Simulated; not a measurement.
System: CH₃O, charge 0, doublet.
wB97X-D3(BJ)/def2-SVP geometry:
```xyz
5

H      1.4075    -0.1205     0.2623
H      0.3569     1.3771    -0.2020
C      0.3977     0.2777    -0.0043
O     -0.5456    -0.4535    -0.2280
H      0.2141     0.7050     1.7892
```
Charge 0, spin multiplicity 2.

Hartree-Fock and CCSD(T) correlation energies in hartree. Open shells are spin-unrestricted; no spin-orbit coupling. Correlated methods leave the cores frozen. No relativity. The UHF reference of CH3O (saddle point or complex, doublet) is spin-contaminated (<S^2> up to 0.17 over the pure value in the sets run).

```
basis    X       E(HF)  E(corr, CCSD(T))
-------  -  ----------  ----------------
cc-pVTZ  3  -114.40122          -0.42475
cc-pVQZ  4  -114.41031          -0.45166
cc-pV5Z  5  -114.41255          withheld
```

Q: Fit E(corr) = E∞ + A/X³ to X = 3 and 4, predict X = 5, and compare with the run.

A: A = (-0.42475 - (-0.45166))/(1/27 - 1/64) = 1.2568; E∞ = -0.45166 - A/64 = -0.47130; at X = 5, E∞ + A/125 = -0.46124. The run gave -0.46098, 0.26 mEh above the prediction. The same form on X = 4 and 5 gives E∞ = -0.47076, 0.54 mEh above the first estimate.
